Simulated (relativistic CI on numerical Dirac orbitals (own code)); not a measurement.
One change at a time: Fr26+

Base calculation: Dirac-Coulomb-Breit CI, KLI orbitals optimised for each configuration, model QED (radiative potential, 1s self-energy scaled to tabulated hydrogen-like ionisation energies), unscaled Slater integrals.

Configuration list (outside the closed core [Kr]): 4d¹⁰4f¹⁴5s, 4d¹⁰4f¹⁴5p, 4d¹⁰4f¹³5s², 4d¹⁰4f¹⁴5d, 4d¹⁰4f¹³5s5p, 4d¹⁰4f¹⁴5f, 4d¹⁰4f¹⁴5g, 4d¹⁰4f¹³5s5d, 4d¹⁰4f¹⁴6s, 4d¹⁰4f¹⁴6p, 4d⁹4f¹⁴5s², 4d¹⁰4f¹³5s5f, 4d¹⁰4f¹³5s6s, 4d¹⁰4f¹⁴6d, 4d¹⁰4f¹³5s6p, 4d⁹4f¹⁴5s5p, 4d¹⁰4f¹⁴6f, 4d¹⁰4f¹⁴7s, 4d¹⁰4f¹³5s5g. Double excitations out of closed p, d and f shells are left out; levels of such configurations are missing from the list, as are those of other unlisted configurations, and high levels can miss mixing partners.

Variants: (1) valence Slater integrals scaled by 0.9; (2) configuration mixing switched off. Shifts of the energy above 4d¹⁰4f¹⁴5s ²S1/2, in cm⁻¹, for the lowest level and the first level of each name with at least 55 % of one term (blank where a level changes its place among those of its configuration and J or its character, or is not in the variant):

```
               Level     Base   Δ(1)   Δ(2)
    4d¹⁰4f¹⁴5s ²S1/2        0      0      0
   4d¹⁰4f¹⁴5p ²P°1/2   465686   +399  +1965
  4d¹⁰4f¹³5s² ²F°7/2   737638   +535  +2484
  4d¹⁰4f¹³5s² ²F°5/2   800144   +457  +2423
   4d¹⁰4f¹⁴5p ²P°3/2   862870   +394  +1715
  4d¹⁰4f¹³5s5p ⁴G5/2  1206805  +3900   -164
 4d¹⁰4f¹³5s5p ⁴G11/2  1539782  +3990   -395
  4d¹⁰4f¹³5s5p ²D3/2  1550431  +3126   -417
  4d¹⁰4f¹³5s5p ⁴F9/2  1560759  +1869   -430
  4d¹⁰4f¹³5s5p ⁴D1/2  1593122  +4887   -460
    4d¹⁰4f¹⁴5d ²D3/2  1598129   +163   +526
  4d¹⁰4f¹³5s5p ²G9/2  1611704  +2608   -432
  4d¹⁰4f¹³5s5p ²F7/2  1652560          +122
    4d¹⁰4f¹⁴5d ²D5/2  1674970   -644  -2723
  4d¹⁰4f¹³5s5p ²F5/2  1714831  -8218   +219
 4d¹⁰4f¹³5s5d ⁴P°5/2  2301209  +4424  +3178
 4d¹⁰4f¹³5s5d ⁴H°7/2  2377724  +2151   -497
4d¹⁰4f¹³5s5d ⁴H°13/2  2384649  +2675   -542
 4d¹⁰4f¹³5s5d ⁴F°3/2  2389697  +1688  +1123
 4d¹⁰4f¹³5s5d ²D°3/2  2403595   +774  +1278
4d¹⁰4f¹³5s5d ⁴G°11/2  2406294   +465   -556
 4d¹⁰4f¹³5s5d ²F°7/2  2413839   -773   -186
```

At this charge transitions that keep the count of f electrons are usually good to a few per cent. Levels that differ in their count of f electrons can be misplaced by several ten thousand cm⁻¹, since the correlation energy of f electrons is missing or only estimated; rates across such gaps can be off by orders of magnitude.

Ionisation energy from one configuration of each of the two ions, the ground ones as tabulated or assumed: base 823.57 eV. The NIST ASD value (theoretical) is 850 ± 40 eV.

LS names give the leading component of a level, which can be under half, so a name can repeat, a term be missing and a line seem to break the LS rules.

Time and hardware: 3 timed runs behind this needed 1.1 s of wall time each, on one thread of Intel Xeon 6975P-C (Granite Rapids). The hosts were shared, so the times are rough.
